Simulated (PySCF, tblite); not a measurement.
Isomers of C7H10O2, one GFN2-xTB conformer each. Single-point energies are computed at PBE0/pcSseg-1 (PySCF, gas phase, no added dispersion term), electronic only.

**Question.** Rank them by PBE0/pcSseg-1 energy, lowest first (kJ/mol).
A. `[CH:1]#[C:2][C:3](=[O:4])[C@@H:5]([CH3:6])[O:7][CH2:8][CH3:9]` with C2–C3–C5–C6 -83°, C3–C5–O7–C8 69°, C5–O7–C8–C9 179°
B. `[CH3:1][CH2:2][O:3][C:4]1=[CH:5][O:6][CH:7]=[CH:8][CH2:9]1` with C1–C2–O3–C4 180°, C2–O3–C4–C5 0°

**Answer.** B (0.0), A (108.9).

As drawn, the lower has a C=C bond outside aromatic rings, which the higher lacks; the higher has a C=O bond and a C≡C bond, which the lower lacks. GFN2-xTB itself gives, in the same order: 0.0, 161.8. Both levels put the same isomer lowest.

**Question.** Which frontier levels, dipoles and rotational constants go with these structures?

**Answer.** 
```csv
SMILES,"HOMO (eV, PBE0/pcSseg-1)",LUMO (eV),dipole (D),"A, B, C (MHz)"
CCOC1=COC=CC1,-5.74,0.54,1.07,"4539, 910.5, 769.3"
C#CC(=O)[C@@H](C)OCC,-7.40,-1.90,2.35,"2015, 1208, 1002"
```

**Question.** What happens when harmonic zero-point energies from GFN2-xTB frequencies are added?

**Answer.** 
```tsv
SMILES	ZPE (kJ/mol)	electronic (kJ/mol)	with ZPE (kJ/mol)
CCOC1=COC=CC1	406.7	0.0	0.0
C#CC(=O)[C@@H](C)OCC	396.5	108.9	98.7
```

The zero-point energies span 10.2 kJ/mol. The order is unchanged.

Wall-clock times with 19 atoms in the input: PBE0/pcSseg-1 NMR shielding in PySCF (2 runs), 35 to 39 s each. They ran on one thread of Arm Neoverse V2 or Intel Xeon Platinum 8488C. Each time covers all that its run computed. The hosts were shared with other jobs.
